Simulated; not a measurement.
Numerical settings for the astatine ion At3+, [Hg] 6p2. Method: scalar-relativistic Kohn-Sham, LDA (Slater exchange, Perdew-Wang correlation), spin-polarised, spherical densities, point nucleus; open shells are filled with parallel spins first (spin-orbit coupling, left out, can overturn this in heavy ions); computed with a radial shooting solver on a logarithmic mesh with Libxc functionals. The defaults (mesh step 0.008 in ln r, mesh end at 40 bohr or more with all orbitals vanishing there, Anderson mixing 0.5 over 9 steps, residual threshold near 1e-9 with the energy settled to 1e-9 hartree or 1e-11 of itself, here a cap of 71 iterations) give E = -22853.868 hartree and 6p at -33.293 eV in 15 iterations. Run on one thread of a shared host, so times are rough (Arm Neoverse V2): 0.32 s of CPU time, 0.32 s wall, 15 iterations on 2546 mesh points. Changes against that run (0 stands for a change within the tolerance of the run):

\begin{tabular}{lrrrrr}
setting & iterations & converged & E (mhartree) & e(6p) (meV) & CPU (s) \\ \hline
mesh step in ln r 0.02 & 15 & yes & +0.00149 & 0 & 0.14 \\
mesh step in ln r 0.12 & 4 & no & diverged & - & 0.01 \\
mesh step in ln r 0.005 & 15 & yes & 0 & 0 & 0.49 \\
mesh end (bohr) 400 & 15 & yes & 0 & 0 & 0.32 \\
mesh end (bohr) 20 & 15 & yes & 0 & 0 & 0.31 \\
residual threshold 0.1 & 11 & yes & 0 & +0.00376 & 0.26 \\
residual threshold 1e-05 & 11 & yes & 0 & +0.00376 & 0.26 \\
mixing 0.2 & 15 & yes & 0 & 0 & 0.33 \\
linear mixing, mixing 0.8 & 58 & yes & 0 & 0 & 1.1 \\
linear mixing, mixing 1 & 71 & no & +3.31e+05 & -4.93e+05 & 3.7 \\
mixing history 3 & 16 & yes & 0 & 0 & 0.32 \\
iteration cap 5 & 5 & no & +4.52 & +55.9 & 0.14 \\
\end{tabular}

No run marked as converged misses the energy by more than 1 mhartree. A mesh that ends early acts as a hard wall.
